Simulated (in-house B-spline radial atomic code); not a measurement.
Ionisation energies with and without relativity, with size and susceptibility from the Dirac run. Dirac energy differences include first-order Breit, QED and recoil terms. NIST's values go from ground level to ground level; the uncertainty of those that are theory runs from under 0.1 % in few-electron ions to several per cent in heavy many-electron ones. Computed with a B-spline radial code for spherical atoms: non-relativistic Hartree-Fock and Dirac-Hartree-Fock, averages of the configuration (point nuclei without relativity, finite nuclei with it).

For ions that NIST doesn't list, the configuration is carried over from the isoelectronic series.

| ion | configuration | configuration after | ionisation non-relativistic (eV) | ionisation Dirac Breit and QED (eV) | tabulated value (eV) | radius at density 0.001 (bohr) | diamagnetic susceptibility (10⁻⁶ cm³/mol) |
| --- | --- | --- | --- | --- | --- | --- | --- |
| Fr3+ | [Xe] 4f14 5d10 6s2 6p4 | [Xe] 4f14 5d10 6s2 6p3 | 40.35 | 41.45 | 39.1 | 3.783 | -39.873 |
| Ra3+ | [Xe] 4f14 5d10 6s2 6p5 | [Xe] 4f14 5d10 6s2 6p4 | 42.68 | 43.88 | 41 | 3.748 | -40.75 |
| Ac3+ | [Xe] 4f14 5d10 6s2 6p6 | [Xe] 4f14 5d10 6s2 6p5 | 45.05 | 46.35 | 44.8 | 3.705 | -41.409 |
| Th3+ | [Rn] 5f1 | [Xe] 4f14 5d10 6s2 6p6 | ? | ? | ? | ? | ? |
| Pa3+ | [Rn] 5f2 | [Rn] 5f1 | 34.83 | 28.19 | 30.9 | 3.645 | -41.486 |
| U3+ | [Rn] 5f3 | [Rn] 5f2 | 36.63 | 29.71 | 36.7 | 3.604 | -41.245 |
| Np3+ | [Rn] 5f4 | [Rn] 5f3 | 38.38 | 31.13 | 33.8 | 3.561 | -40.918 |
| Pu3+ | [Rn] 5f5 | [Rn] 5f4 | 40.07 | 32.50 | 35 | 3.52 | -40.538 |
| Am3+ | [Rn] 5f6 | [Rn] 5f5 | 41.73 | 33.80 | 36.8 | 3.479 | -40.125 |
| Cm3+ | [Rn] 5f7 | [Rn] 5f6 | 43.35 | 35.05 | 37.7 | 3.44 | -39.691 |
| Bk3+ | [Rn] 5f8 | [Rn] 5f7 | 44.94 | 36.25 | 36 | 3.403 | -39.245 |
| Cf3+ | [Rn] 5f9 | [Rn] 5f8 | 46.51 | 37.42 | 37.7 | 3.367 | -38.792 |
| Es3+ | [Rn] 5f10 | [Rn] 5f9 | ? | ? | ? | ? | ? |
| Fm3+ | [Rn] 5f11 | [Rn] 5f10 | 49.58 | 39.64 | 39.3 | 3.299 | -37.882 |
| Md3+ | [Rn] 5f12 | [Rn] 5f11 | 51.09 | 40.70 | 40 | 3.268 | -37.429 |
| No3+ | [Rn] 5f13 | [Rn] 5f12 | 52.57 | 41.73 | 41.5 | 3.237 | -36.98 |
| Lr3+ | [Rn] 5f14 | [Rn] 5f13 | 54.05 | 42.72 | 43.6 | 3.208 | -36.537 |
| Rf3+ | [Rn] 5f14 7s1 | [Rn] 5f14 | ? | ? | ? | ? | ? |
| Db3+ | [Rn] 5f14 6d2 | [Rn] 5f14 6d1 | 33.40 | 31.46 | 33 | 3.605 | -39.769 |
| Sg3+ | [Rn] 5f14 6d3 | [Rn] 5f14 6d2 | 35.24 | 33.22 | 35.5 | 3.649 | -40.794 |
| Bh3+ | [Rn] 5f14 6d4 | [Rn] 5f14 6d3 | 37.08 | 34.98 | 37.3 | 3.653 | -41.555 |
| Hs3+ | [Rn] 5f14 6d4 7s1 | [Rn] 5f14 6d4 | - | 36.05 | 37.7 | 3.798 | -43.816 |
| Mt3+ | [Rn] 5f14 6d5 7s1 | [Rn] 5f14 6d5 | 29.59 | 37.42 | - | 3.75 | -44.097 |
| Ds3+ | [Rn] 5f14 6d5 7s2 | [Rn] 5f14 6d5 7s1 | - | 39.29 | - | 3.793 | -45.719 |
| Rg3+ | [Rn] 5f14 6d6 7s2 | [Rn] 5f14 6d5 7s2 | - | 45.80 | - | 3.735 | -45.698 |
| Cn3+ | [Rn] 5f14 6d7 7s2 | [Rn] 5f14 6d6 7s2 | 53.24 | 47.65 | - | 3.677 | -45.611 |
| Fl3+ | [Rn] 5f14 6d10 7s1 | [Rn] 5f14 6d9 7s1 | 53.76 | 49.34 | - | 3.498 | -44.161 |
| Mc3+ | [Rn] 5f14 6d10 7s2 | [Rn] 5f14 6d10 7s1 | 34.12 | 46.52 | - | 3.513 | -45.063 |
| Lv3+ | [Rn] 5f14 6d10 7s2 7p1 | [Rn] 5f14 6d10 7s2 | 30.57 | 32.95 | - | 3.794 | -47.912 |
| Ts3+ | [Rn] 5f14 6d10 7s2 7p2 | [Rn] 5f14 6d10 7s2 7p1 | 32.54 | 35.13 | - | 3.93 | -50.163 |
| Og3+ | [Rn] 5f14 6d10 7s2 7p3 | [Rn] 5f14 6d10 7s2 7p2 | 34.51 | 37.35 | - | 3.984 | -51.951 |

(1) Fill in the row of Th3+.

(2) Fill in the row of Es3+.

(3) Fill in the row of Rf3+.

## Answers

(1) ionisation non-relativistic (eV): 32.96; ionisation Dirac Breit and QED (eV): 26.56; tabulated value (eV): 28.648; radius at density 0.001 (bohr): 3.681; diamagnetic susceptibility (10⁻⁶ cm³/mol): -41.582.

(2) ionisation non-relativistic (eV): 48.06; ionisation Dirac Breit and QED (eV): 38.55; tabulated value (eV): 38.8; radius at density 0.001 (bohr): 3.332; diamagnetic susceptibility (10⁻⁶ cm³/mol): -38.337.

(3) ionisation non-relativistic (eV): 26.01; ionisation Dirac Breit and QED (eV): 30.54; tabulated value (eV): 31.87; radius at density 0.001 (bohr): 3.867; diamagnetic susceptibility (10⁻⁶ cm³/mol): -40.759.

Time and hardware: 121 timed runs behind this took 0.09 to 3.3 s of wall time each (median 1.3 s), on one thread (processor not recorded).
